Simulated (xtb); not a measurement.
The aim was a calculation of H$_{6}$Al$_{2}$O$_{4}$, singlet, at the geometry of the source list (GFN-xTB shapes and energies of metal compounds can be far from the true ones) with xtb 6.7.1 with GFN2-xTB with ALPB(water).

xtb was given this input:
```
$ xtb mol.xyz --gfn 2 --chrg 0 --uhf 0 --alpb water --json

# file mol.xyz
12

Al    1.26630000   -0.06190000   -0.02220000
Al   -1.27150000    0.06080000    0.02700000
H    -0.05730000    1.22750000    0.02390000
O     2.01580000   -0.00290000    1.43080000
H     2.37770000    0.03930000    2.30090000
O     1.95360000    0.01740000   -1.50510000
H     2.25900000    0.03590000   -2.39800000
H     0.05300000   -1.22380000   -0.00660000
O    -1.97770000   -0.03540000    1.49980000
H    -2.26760000   -0.07650000    2.39730000
O    -2.01000000    0.01600000   -1.43230000
Hh    -2.34130000    0.00360000   -2.31550000
```

The log (banner, timings and long lists left out):

```
########################################################################
[ERROR] Program stopped due to fatal error
-2- reading geometry input 'mol.xyz' failed
-1- Error: Cannot map symbol to atomic number
  --> mol.xyz:14:1-2
   |
14 | Hh    -2.34130000    0.00360000   -2.31550000
   | ^^ unknown element
   |
########################################################################
```

Question: What went wrong, and how is it mended?

Answer: The element symbol of atom 12 was typed as Hh. The program stops before any SCF cycle: `-1- Error: Cannot map symbol to atomic number`. Mend: type H.
```diff
-Hh    -2.34130000    0.00360000   -2.31550000
+H     -2.34130000     0.00360000    -2.31550000
```
The mended run converges to -21.79194 Eh.
